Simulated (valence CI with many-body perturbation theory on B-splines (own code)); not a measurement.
The numbers below are computed, except where a source is named.
# Ra⁵⁷⁺: magnetic and hyperfine properties of the levels

Level of theory: configuration interaction combined with many-body perturbation theory (CI+MBPT): three valence electrons over a frozen Dirac-Fock core [Ar] 3d10, radial functions for each j: 11 s, 11 p, 9 d, 7 f, 5 g, 2 h, 1 i, with the one-electron correlation potential Σ1, the two-electron term Σ2, the three-electron term Σ3, Breit, model QED; selected CI, second order for the rest (own B-spline code, finite nucleus).

No measured spectrum was set against this ion. As an estimate, large intervals hold to a few tenths of a per cent, small ones and those within an open d or f shell to about a per cent.

A/g_I is the dipole constant over the nuclear g factor μ/I (μ in nuclear magnetons, uniformly magnetised nucleus), B/Q the quadrupole constant per barn. Both hold the static response of the core; the bare values leave it out. Large factors of s and p1/2 electrons are usually good to 5 to 10 %; those of open d and f shells near neutrality can be off by tens of per cent, and small factors of p3/2, d and f electrons come from cancelling terms and can be off by a factor of two or in sign, in half-filled shells by more. B is blank for J = 1/2, where it vanishes, and for nearly pure S terms. Energies count from the lowest level.

Levels are named by their leading jj configuration (3d3/2^4 stands for four electrons in 3d with j = 3/2), which in mixed levels can hold well under half, so a name can repeat and another be missing. Letters in brackets count levels of one name in rising energy.

| Level | E (Ry) | g | A/g_I (MHz) | A/g_I bare | B/Q (MHz/b) | B/Q bare |
| --- | --- | --- | --- | --- | --- | --- |
| (4s^2 4p1/2) J=1/2 | 0.000 | 0.655 | 1430000 | 1400000 |  |  |
| (4s 4p1/2^2) J=1/2 | 9.947 | 2.097 | 4150000 | 4030000 |  |  |
| (4s^2 4p3/2) J=3/2 | 18.255 | 1.326 | 120000 | 116000 | 253000 | 246000 |
| (4s 4p1/2 4p3/2) J=3/2 [a] | 26.873 | 1.636 | 904000 | 879000 | 206000 | 200000 |
| (4s 4p1/2 4p3/2) J=5/2 | 27.695 | 1.340 | 1180000 | 1150000 | 209000 | 203000 |
| (4s 4p1/2 4p3/2) J=3/2 [b] | 28.803 | 1.000 | 59000 | 57100 | 137000 | 133000 |
| (4s 4p1/2 4p3/2) J=1/2 | 28.979 | 1.275 | -1630000 | -1580000 |  |  |
| (4s^2 4d3/2) J=3/2 | 33.905 | 0.804 | 46000 | 46600 | 43600 | 43400 |
| (4s^2 4d5/2) J=5/2 | 37.534 | 1.200 | 40800 | 40900 | 43800 | 43400 |
| (4p1/2^2 4p3/2) J=3/2 | 38.694 | 1.317 | 123000 | 119000 | 238000 | 232000 |
| (4s 4p1/2 4d3/2) J=3/2 [a] | 41.753 | 0.507 | -365000 | -353000 | 48000 | 47400 |
| (4s 4p1/2 4d3/2) J=5/2 | 42.514 | 1.024 | 1130000 | 1100000 | 23100 | 23400 |
| (4s 4p1/2 4d3/2) J=1/2 | 43.736 | 0.412 | -1760000 | -1710000 |  |  |
| (4s 4p1/2 4d3/2) J=3/2 [b] | 43.933 | 1.266 | 1130000 | 1100000 | 31500 | 30900 |
| (4s 4p3/2^2) J=5/2 | 45.640 | 1.438 | 928000 | 902000 | 52000 | 50700 |
| (4s 4p1/2 4d5/2) J=5/2 [a] | 46.307 | 1.361 | 397000 | 388000 | 46100 | 45500 |
| (4s 4p1/2 4d5/2) J=7/2 | 46.900 | 1.239 | 807000 | 785000 | 14900 | 15200 |
| (4s 4p3/2^2) J=1/2 | 47.206 | 1.939 | 4180000 | 4070000 |  |  |
| (4s 4p1/2 4d5/2) J=5/2 [b] | 47.463 | 1.034 | -10400 | -8490 | 52900 | 52000 |
| (4s 4p3/2^2) J=3/2 | 47.511 | 1.195 | -687000 | -668000 | -37200 | -36400 |
| (4s 4p1/2 4d5/2) J=3/2 | 47.623 | 1.110 | -998000 | -968000 | 20000 | 20000 |
| (4p1/2^2 4d3/2) J=3/2 | 53.251 | 0.780 | 60400 | 59100 | 45600 | 45200 |
| (4s^2 4f5/2) J=5/2 | 53.589 | 0.852 | 4210 | 5580 | 17700 | 16200 |
| (4s^2 4f7/2) J=7/2 | 54.779 | 1.139 | 16900 | 17600 | 16400 | 14200 |
| (4p1/2 4p3/2^2) J=3/2 | 56.610 | 1.438 | -137000 | -133000 | 16900 | 16500 |
| (4p1/2 4p3/2^2) J=5/2 | 56.725 | 1.179 | 394000 | 383000 | 15400 | 15100 |
| (4p1/2 4p3/2^2) J=1/2 | 57.451 | 0.657 | 1430000 | 1390000 |  |  |
| (4p1/2^2 4d5/2) J=5/2 | 57.642 | 1.191 | 5040 | 7540 | 38100 | 37700 |
| (4s 4p3/2 4d3/2) J=3/2 [a] | 60.804 | 1.294 | 507000 | 493000 | -4900 | -5260 |
| (4s 4p3/2 4d3/2) J=1/2 [a] | 60.817 | 2.257 | 2050000 | 1990000 |  |  |
| (4s 4p3/2 4d3/2) J=5/2 [a] | 60.833 | 1.240 | 615000 | 598000 | 88900 | 86400 |
| (4s 4p3/2 4d3/2) J=7/2 | 61.207 | 1.235 | 659000 | 641000 | 265000 | 258000 |
| (4s 4p3/2 4d3/2) J=3/2 [b] | 62.296 | 0.979 | 164000 | 160000 | -137000 | -133000 |
| (4s 4p1/2 4f5/2) J=5/2 [a] | 62.325 | 0.714 | -238000 | -230000 | 12500 | 11000 |
| (4s 4p3/2 4d3/2) J=5/2 [b] | 62.919 | 0.950 | -231000 | -224000 | 167000 | 163000 |
| (4s 4p1/2 4f5/2) J=7/2 | 62.922 | 1.000 | 771000 | 750000 | -11400 | -12100 |
| (4s 4p3/2 4d3/2) J=1/2 [b] | 62.923 | 0.583 | 738000 | 720000 |  |  |
| (4s 4p1/2 4f5/2) J=5/2 [b] | 63.349 | 1.056 | 537000 | 524000 | 36000 | 34300 |
| (4s 4p1/2 4f5/2) J=3/2 | 63.409 | 0.640 | -1090000 | -1060000 | -3320 | -3840 |
| (4s 4p3/2 4d5/2) J=9/2 | 63.581 | 1.326 | 518000 | 504000 | 305000 | 298000 |

Cost: the run behind this needed 1.7 min on one thread of Arm Neoverse V2. The host was shared with other jobs, which can slow a run.
